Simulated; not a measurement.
The numbers below are computed, except where a source is named.
All-electron atom: Hs1.5+ in [Rn] 5f14 6d5.5 7s1 (fractional occupations, a model configuration).

Level of theory: scalar-relativistic Kohn-Sham, PBE, spin-unpolarised, spherical densities, finite nucleus; Fermi nuclear charge, rms radius 5.97 fm (estimated from 0.836 A^(1/3) + 0.57 fm) (a radial shooting solver on a logarithmic mesh with Libxc functionals).

Energy parts (eV):
total: -1157149.18
kinetic: 1486128.28
electron-nucleus: -3041837.83
Hartree: 415865.00
exchange-correlation: -17304.63

Orbitals (lengths in bohr, moments of r in powers of bohr; r(max) is where P^2 peaks):
| orbital | occ. | eigenvalue (eV) | r(max) | <1/r> |
|---|---|---|---|---|
| 1s | 2 | -174138.5 | 0.005804 | 170.6 |
| 2s | 2 | -34830.62 | 0.03683 | 40.31 |
| 2p | 6 | -26841.70 | 0.03347 | 29.84 |
| 3s | 2 | -9243.433 | 0.1060 | 14.50 |
| 3p | 6 | -7099.329 | 0.1133 | 11.65 |
| 3d | 10 | -5692.797 | 0.09360 | 10.56 |
| 4s | 2 | -2589.059 | 0.2348 | 6.352 |
| 4p | 6 | -1894.042 | 0.2598 | 5.268 |
| 4d | 10 | -1358.221 | 0.2623 | 4.727 |
| 4f | 14 | -845.4959 | 0.2220 | 4.376 |
| 5s | 2 | -651.5627 | 0.4707 | 2.989 |
| 5p | 6 | -423.1387 | 0.5347 | 2.477 |
| 5d | 10 | -231.9324 | 0.5903 | 2.104 |
| 5f | 14 | -56.6154 | 0.6694 | 1.628 |
| 6s | 2 | -118.2521 | 0.9527 | 1.320 |
| 6p | 6 | -60.7193 | 1.160 | 1.012 |
| 6d | 5.5 | -17.8920 | 1.571 | 0.6604 |
| 7s | 1 | -19.2950 | 2.265 | 0.4924 |

The highest occupied level is 6d at -17.892 eV. The electron density at the nucleus is 2.821e+07 e/bohr^3 (large components only). Summed over all electrons, <r^2> = 65.61 bohr^2, which gives a Langevin (diamagnetic) susceptibility term of -52 x 10^-6 cm^3/mol. The density falls to 0.001 e/bohr^3 at r = 4.12 bohr.

The run behind this took 0.24 s on one thread (processor not recorded).
